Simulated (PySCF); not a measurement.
# lone-pair M6O8 cages: computed trends

4 gas-phase species were relaxed and their properties computed with B3LYP-D3(BJ)/def2-SVP // PBE0-D3(BJ)/def2-SVP (PySCF). The level after // gave the geometry. B3LYP has the VWN-RPA correlation part, as in Gaussian. Delta-SCF ions had no search for a lower state. 

Orbital energies are measured against the vacuum level. The ionisation energy is E(N − 1) − E(N) at the parent's geometry. In the def2 sets, heavy atoms carry core potentials.

A: Sn6O4(OH)4 (18 atoms, charge 0, multiplicity 1)
B: Sn6O4(OCH3)4 (30 atoms, charge 0, multiplicity 1)
C: Pb6O4(OH)4 (18 atoms, charge 0, multiplicity 1)
D: [Bi6O8]2+ (14 atoms, charge 2, multiplicity 1)

```json
[
 {"species": "A", "HOMO (eV)": "-6.01", "LUMO (eV)": "-0.57", "HOMO–LUMO gap (eV)": "5.44", "vertical ionisation energy (Delta-SCF) (eV)": "7.44"},
 {"species": "B", "HOMO (eV)": "-6.08", "LUMO (eV)": "-0.55", "HOMO–LUMO gap (eV)": "5.53", "vertical ionisation energy (Delta-SCF) (eV)": "7.43"},
 {"species": "C", "HOMO (eV)": "-5.87", "LUMO (eV)": "-0.34", "HOMO–LUMO gap (eV)": "5.53", "vertical ionisation energy (Delta-SCF) (eV)": "–"},
 {"species": "D", "HOMO (eV)": "-14.48", "LUMO (eV)": "-8.97", "HOMO–LUMO gap (eV)": "5.51", "vertical ionisation energy (Delta-SCF) (eV)": "16.05"}
]
```

The HOMO runs from -14.48 eV (D) to -5.87 eV (C), a spread of 8.61 eV. The LUMO runs from -8.97 eV (D) to -0.34 eV (C), a spread of 8.63 eV. The HOMO–LUMO gap runs from 5.44 eV (A) to 5.53 eV (C), a spread of 0.09 eV. The vertical ionisation energy (Delta-SCF) runs from 7.43 eV (B) to 16.05 eV (D), a spread of 8.62 eV. The vertical ionisation energy (Delta-SCF) plus ε(HOMO) averages 1.45 eV, a measure of how far orbital energies of this functional are from removal energies.

PBE-D3(BJ)/def2-SVP // PBE0-D3(BJ)/def2-SVP (PySCF) minus the first level at the same geometries, species by species (eV):

```tsv
species	HOMO–LUMO gap
A	-1.47
B	-1.50
C	-1.53
D	-1.86
```

The mean shift of the HOMO–LUMO gap is -1.59 eV.

Limits: lone species in the gas phase, one start for each with no search for lower structures at the DFT level, no frequency check at the DFT level, no zero-point, thermal or spin–orbit terms unless named. Members left out of the table because their bonds changed, their electronic state was unstable or doubtful, or their runs didn't finish: 1.

Codes: PySCF.
